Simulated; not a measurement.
Species: Cd4+. Configuration: [Kr] 4d8.

Method: Dirac Kohn-Sham, revPBE, spin-unpolarised, spherical densities, point nucleus; open shells are shared between the two j in proportion to 2j + 1; computed with a radial shooting solver on a logarithmic mesh with Libxc functionals.

Energy parts (eV):
part                       energy
total                 -152164.049
kinetic                159575.253
electron-nucleus      -366808.610
Hartree                 59238.263
exchange-correlation    -4168.954

Orbitals (lengths in bohr, moments of r in powers of bohr; <r^-3> diverges for s and p1/2):
| orbital | occ. | eigenvalue (eV) | <r^4> | <r^-3> | small-component weight |
|---|---|---|---|---|---|
| 1s1/2 | 2 | -26565.95 | 4.064e-06 | - | 3.10e-02 |
| 2s1/2 | 2 | -3990.159 | 0.0007158 | - | 6.51e-03 |
| 2p1/2 | 2 | -3717.987 | 0.0004648 | - | 6.52e-03 |
| 2p3/2 | 4 | -3525.541 | 0.0005392 | 3750 | 6.25e-03 |
| 3s1/2 | 2 | -788.4588 | 0.03294 | - | 1.85e-03 |
| 3p1/2 | 2 | -679.4725 | 0.03241 | - | 1.79e-03 |
| 3p3/2 | 4 | -645.0807 | 0.03645 | 682.1 | 1.72e-03 |
| 3d3/2 | 4 | -452.4718 | 0.03233 | 105.6 | 1.60e-03 |
| 3d5/2 | 6 | -445.4809 | 0.03355 | 99.17 | 1.58e-03 |
| 4s1/2 | 2 | -159.3530 | 1.094 | - | 4.85e-04 |
| 4p1/2 | 2 | -124.0522 | 1.460 | - | 4.30e-04 |
| 4p3/2 | 4 | -118.0471 | 1.645 | 119.3 | 4.09e-04 |
| 4d3/2 | 3.2 | -62.9344 | 4.063 | 12.85 | 2.85e-04 |
| 4d5/2 | 4.8 | -62.1038 | 4.228 | 11.97 | 2.80e-04 |

The highest occupied level is 4d5/2 at -62.104 eV. The density falls to 0.001 e/bohr^3 at r = 2.86 bohr.

Run time: the run behind this took 0.16 s (wall time) on one thread (processor not recorded).
